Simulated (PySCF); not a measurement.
**Ionisation energy of At²⁺ by level of theory**

At²⁺ [Xe] 4f14 5d10 6s2 6p3 (4S) → At³⁺ [Xe] 4f14 5d10 6s2 6p2 (3P), as a difference of total energies. All numbers are calculated (PySCF 2.14, the spin-free X2C one-electron Hamiltonian (Gaussian nucleus), in aug-cc-pVQZ-DK3 (10s9p7d4f2g, 118 functions)). Correlated levels: valence: [Xe] 4f14 5d10 frozen. The calculations carry no spin-orbit coupling.

```
           method  ionisation energy (eV)
              UHF                  28.241
    MP2 (valence)                  28.639
SCS-MP2 (valence)                  28.527
   CCSD (valence)                  28.646
CCSD(T) (valence)                  28.666
```

How much does correlation contribute at CCSD(T) (valence)?

28.666 − (28.241) = 0.425 eV, measured against UHF.

Spin-orbit coupling is strong in these open shells (close to jj coupling). The scalar numbers leave it out and a first-order estimate fails, so it can dominate the gap to the real levels.

Errors of the correlated levels include the incompleteness of this basis and the frozen core.

For comparison: 26.58 ± 0.05 eV (semi-empirical (NIST evaluation); NIST Atomic Spectra Database, ionization energies).
